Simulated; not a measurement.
Correlation energies from several functionals, in hartree. Species: Sn2+ [Kr] 4d10 5s2; Sr [Kr] 5s2; Rf2+ [Rn] 5f14 7s2; Sb4+ [Kr] 4d10 5s1; Fr [Rn] 7s1. Calculated with a radial shooting solver on a logarithmic mesh with Libxc functionals: non-relativistic Kohn-Sham, PBE, spin-polarised, spherical densities, point nucleus. Every spin shell is full or empty, so the densities are truly spherical. Functionals are evaluated on that one density, not self-consistently.

[
 {"functional": "PW92", "Sn2+": "-4.6736", "Sr": "-3.4411", "Rf2+": "-11.119", "Sb4+": "-4.6719", "Fr": "-9.0781"},
 {"functional": "Wigner", "Sn2+": "-2.5802", "Sr": "-1.9973", "Rf2+": "-5.5505", "Sb4+": "-2.5232", "Fr": "-4.6666"},
 {"functional": "Chachiyo", "Sn2+": "-4.6130", "Sr": "-3.3924", "Rf2+": "-11.010", "Sb4+": "-4.6129", "Fr": "-8.9815"},
 {"functional": "LYP", "Sn2+": "-2.4754", "Sr": "-1.8350", "Rf2+": "-5.7077", "Sb4+": "-2.4524", "Fr": "-4.7038"},
 {"functional": "PW91", "Sn2+": "-2.8085", "Sr": "-2.0057", "Rf2+": "-7.1599", "Sb4+": "-2.8055", "Fr": "-5.7561"},
 {"functional": "AM05", "Sn2+": "-4.3544", "Sr": "-3.1806", "Rf2+": "-10.537", "Sb4+": "-4.3580", "Fr": "-8.5643"},
 {"functional": "TPSS", "Sn2+": "-2.5999", "Sr": "-1.8531", "Rf2+": "-6.6905", "Sb4+": "-2.5925", "Fr": "-5.3647"},
 {"functional": "revTPSS", "Sn2+": "-2.6302", "Sr": "-1.8827", "Rf2+": "-6.7379", "Sb4+": "-2.6194", "Fr": "-5.4103"},
 {"functional": "SCAN", "Sn2+": "-2.5950", "Sr": "-1.8560", "Rf2+": "-6.7678", "Sb4+": "-2.5742", "Fr": "-5.3982"},
 {"functional": "r2SCAN", "Sn2+": "-2.6105", "Sr": "-1.8716", "Rf2+": "-6.7707", "Sb4+": "-2.5881", "Fr": "-5.4187"},
 {"functional": "B95", "Sn2+": "-3.1791", "Sr": "-2.2314", "Rf2+": "-8.3982", "Sb4+": "-3.1869", "Fr": "-6.6749"}
]

Timing: 5 timed runs behind this took 0.28 to 0.52 s of wall time each (median 0.31 s), on one thread (processor not recorded).
